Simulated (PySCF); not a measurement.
PySCF was given this input:
```python
from pyscf import gto, scf, mcscf
import numpy

mol = gto.Mole()
mol.atom = '''
    B     0.032344   -0.035010    0.054432
    F     1.839299   -0.399611   -0.043023
    F    -0.547709   -0.533191    1.127851
    C    -0.733016    0.781991   -1.046833
    H    -1.744735    1.031652   -0.744107
    H    -0.791712    0.208428   -1.970255
    H    -0.205033    1.700695   -1.290852
'''
mol.basis = '6-31g'
mol.charge = 0
mol.spin = 0
mol.verbose = 4
mol.build()

mf = scf.RHF(mol)
mf.kernel()
mc = mcscf.CASCI(mf, 3, 4)
mc.fix_spin_(ss=0.0)
mc.kernel()
occ = numpy.linalg.eigvalsh(mc.fcisolver.make_rdm1(mc.ci, mc.ncas, mc.nelecas))[::-1]
ss = mc.fcisolver.spin_square(mc.ci, mc.ncas, mc.nelecas)[0]
print('natural occupations', occ.round(4), ' <S^2>', round(ss, 4))
```

### Question
Predict the SCF-reference Mulliken (on the basis functions themselves) charges in atom order from CASCI(4,3)/6-31G (PySCF).

### Answer
B1 1.10, F2 -0.55, F3 -0.40, C4 -0.81, H5 0.21, H6 0.22, H7 0.22

### Question
Estimate the SCF-reference HOMO-LUMO gap that CASCI(4,3)/6-31G returns for this input.

### Answer
17.00 eV

### Question
What is the computed SCF-reference dipole moment (CASCI(4,3)/6-31G)?

### Answer
4.34 D

### Question
Predict the nuclear repulsion energy from CASCI(4,3)/6-31G.

### Answer
99.9940 Eh

### Question
What total energy does CASCI(4,3)/6-31G give?

### Answer
-263.1510 Eh

### Question
Predict the natural occupations of the active orbitals from CASCI(4,3)/6-31G.

### Answer
2.00, 2.00, 0.00
